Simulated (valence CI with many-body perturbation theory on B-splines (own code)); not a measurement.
## Energy levels of Rf73+

Method: relativistic CI+MBPT: three valence electrons over a frozen Dirac-Fock core [Ar] 3d10, a basis of 11 s, 11 p, 9 d, 7 f, 5 g, 2 h, 1 i functions for each j, with the one-electron correlation potential Σ1 (screened to all orders), the two-electron term Σ2, the three-electron term Σ3, Breit, model QED; selected single and double excitations, second order for the rest (own B-spline code, finite nucleus).

The last digits are not significant, and no measured levels were compared; by estimate large intervals hold to a few tenths of a per cent, small ones and those within an open d or f shell to about a per cent.

Levels 46 to 71 of 71, with energies above the lowest level, (4s^2 4p1/2) J=1/2. "Leading %" is the weight of the configuration and term that name the level; weights of strongly mixed levels are sums over their largest components and can fall short. In the jj column 3d3/2^4 stands for four electrons in 3d with j = 3/2. Lifetimes count E1, E2, E3, M1 and M2 decay at the calculated energies, and are blank where another channel may lead or the interval is too uncertain; long ones can be off by a factor of two.

```tsv
No.	Configuration	Term	J	E (eV)	Leading %	Leading jj	Second component	Lifetime
46	4s4p4d	⁴F°	9/2	1790.8	100	4s 4p3/2 4d5/2 (100 %)		600 ps
47	4s4p4d	²D°	5/2	1808.9	45	4s 4p3/2 4d5/2 (99 %)	40 % 4s4p4d ⁴P°	270 fs
48	4s4p4d	²F°	7/2	1816.8	52	4s 4p3/2 4d5/2 (98 %)	36 % 4s4p4d ⁴D°	328 fs
49	4s4p4d	²D°	3/2	1819.2	45	4s 4p3/2 4d5/2 (97 %)	37 % 4s4p4d ²P°	306 fs
50	4s4p4d	²F°	7/2	1829.5	64	4s 4p3/2 4d5/2 (100 %)	27 % 4s4p4d ⁴D°	69.2 fs
51	4s4p4d	²P°	1/2	1836.8	83	4s 4p3/2 4d5/2 (98 %)	9 % 4s4p4d ⁴D°	411 fs
52	4s4p4d	²P°	3/2	1843.0	73	4s 4p3/2 4d5/2 (99 %)	10 % 4s4p4d ⁴P°	66.0 fs
53	4s4p4d	²D°	5/2	1848.0	61	4s 4p3/2 4d5/2 (98 %)	23 % 4s4p4d ²F°	64.3 fs
54	4p²4d	²F	5/2	1870.0	48	4p1/2 4p3/2 4d3/2 (97 %)	40 % 4p²4d ⁴F	123 fs
55	4p²4d	⁴F	3/2	1873.9	42	4p1/2 4p3/2 4d3/2 (99 %)	25 % 4p²4d ⁴D	89.5 fs
56	4p²4d	⁴D	1/2	1874.5	81	4p1/2 4p3/2 4d3/2 (100 %)	16 % 4p²4d ²P	88.6 fs
57	4p²4d	²G	7/2	1881.0	56	4p1/2 4p3/2 4d3/2 (98 %)	25 % 4p²4d ²F	91.7 fs
58	4p²4d	²D	3/2	1901.6	41	4p1/2 4p3/2 4d3/2 (96 %)	27 % 4p²4d ²P	37.1 fs
59	4p²4d	²D	5/2	1903.1	36	4p1/2 4p3/2 4d3/2 (95 %)	17 % 4p²4d ⁴F	39.7 fs
60	4p²4d	²P	1/2	1904.4	38	4p1/2 4p3/2 4d3/2 (95 %)	34 % 4p²4d ⁴P	42.5 fs
61	4s4d²	⁴F	3/2	1961.9	73	4s 4d3/2^2 (96 %)	22 % 4s4d² ²D	33.8 fs
62	4s4d²	⁴F	5/2	1972.9	38	4s 4d3/2^2 (93 %)	26 % 4s4d² ²D	29.7 fs
63	4s4d²	⁴P	1/2	1983.7	50	4s 4d3/2^2 (94 %)	33 % 4s4d² ²S	31.2 fs
64	4p²4d	⁴D	7/2	1992.7	49	4p1/2 4p3/2 4d5/2 (99 %)	34 % 4p²4d ⁴F	95.8 fs
65	4p²4d	²G	9/2	1997.7	63	4p1/2 4p3/2 4d5/2 (94 %)	32 % 4p²4d ⁴F	150 fs
66	4p²4d	²P	3/2	2003.1	50	4p1/2 4p3/2 4d5/2 (98 %)	22 % 4p²4d ⁴P	98.6 fs
67	4p²4d	²D	5/2	2005.3	39	4p1/2 4p3/2 4d5/2 (95 %)	27 % 4p²4d ²F	103 fs
68	4p²4d	⁴P	5/2	2019.4	44	4p1/2 4p3/2 4d5/2 (97 %)	28 % 4p²4d ²D	84.6 fs
69	4p²4d	²F	7/2	2020.1	63	4p1/2 4p3/2 4d5/2 (93 %)	18 % 4p²4d ⁴F	110 fs
70	4p²4d	²D	3/2	2026.2	59	4p1/2 4p3/2 4d5/2 (96 %)	18 % 4p²4d ²P	95.1 fs
71	4p²4d	²P	1/2	2026.5	52	4p1/2 4p3/2 4d5/2 (95 %)	38 % 4p²4d ²S	119 fs
```

Time and hardware: the calculation behind this needed 3.2 min (wall time) on one thread of Intel Xeon Platinum 8488C (Sapphire Rapids). The host was shared with other jobs.
